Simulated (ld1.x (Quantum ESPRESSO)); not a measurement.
## neodymium (Nd): PAW pseudisation with BLYP, scalar-relativistic reference atom.

Nd (Z = 60), PAW, made with ld1.x (Quantum ESPRESSO) 7.5 (BLYP, scalar-relativistic). Core [Kr] 4d10, reference 4f4 5s2 5p6 5d0 6s2 6p0. Waves: 5s (bound): rcut 2.45, rcutus 2.60 bohr; 6s (bound): rcut 2.45, rcutus 2.60 bohr; 5p (bound): rcut 2.50, rcutus 3.30 bohr; 6p (bound, empty): rcut 2.50, rcutus 3.30 bohr; 5d (bound, empty): rcut 4.30, rcutus 4.65 bohr; 5d channel at 4.6 Ry: rcut 4.30, rcutus 4.65 bohr; 4f (bound): rcut 1.40, rcutus 1.45 bohr; 4f channel at 0.5 Ry: rcut 1.40, rcutus 1.45 bohr. Local part: all-electron potential smoothed inside 3.90 bohr (lloc = -1). Core correction: Bessel-smoothed model core inside 1.00 bohr. Augmentation charge: BESSEL, radius 1.35 bohr.

Problem. Estimate the cutoffs (Ry, on a coarse ladder) from which the occupation-weighted sum of valence levels, in a spherical-Bessel basis at the reference potential, stays within 10 and 1 mRy of its value at 400 Ry.

Solution. 70 Ry and 100 Ry.

Problem. What does a ghost test show?

Solution. No extra level below or beside the all-electron valence levels (s, p, d, f tested).

Problem. Is the overlap operator S = 1 + Σ q|β⟩⟨β| positive definite (Bessel basis up to 400 Ry)?

Solution. Yes: its lowest eigenvalue is 0.09 (p channel).

Problem. Which valence shell sets the plane-wave cutoff?

Solution. 4f: its level needs 90 Ry to come within 1 mRy, against 15 Ry for 6s.

Test run stopped at test 1 of 7 (negative rho).

The run behind this needed 2.4 s (wall time) on one thread (processor not recorded).
